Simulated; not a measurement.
Ts I, configuration [Rn] 5f14 6d10 7s2 7p5 (a chosen configuration; the ground configuration is not known). Method: scalar-relativistic Kohn-Sham, r2SCAN, spin-unpolarised, spherical densities, finite nucleus; meta-GGA in the generalised Kohn-Sham scheme; Fermi nuclear charge, rms radius 6.13 fm (estimated from 0.836 A^(1/3) + 0.57 fm); computed with a radial shooting solver on a logarithmic mesh with Libxc functionals.

Unscreened Slater integrals over Kohn-Sham orbitals (cm^-1).

integral,value
"F0(7p,7p)",69862
"F2(7p,7p)",37651
"F0(7p,7s)",81285
"G1(7p,7s)",38293
"F0(7p,6d)",86042
"F2(7p,6d)",28847
"G1(7p,6d)",11289
"G3(7p,6d)",9404.2
"F0(7p,6p)",88562
"F2(7p,6p)",21558
"G0(7p,6p)",3196.1
"G2(7p,6p)",4492.6
"F0(7s,7s)",105070
"F0(7s,6d)",118880
"G2(7s,6d)",38545
"F0(7s,6p)",126070
"G1(7s,6p)",16273
"F0(6d,6d)",146530
"F2(6d,6d)",78911
"F4(6d,6d)",53613
"F0(6d,6p)",163840
"F2(6d,6p)",83399
"G1(6d,6p)",95844
"G3(6d,6p)",60931
"F0(6p,6p)",191930
"F2(6p,6p)",105380

Derived for the open shells (J is the average intra-shell exchange parameter used in DFT+U). 7p: J = F2/5 = 7530 cm^-1.

The run behind this took 0.22 s of wall time on one thread (processor not recorded).
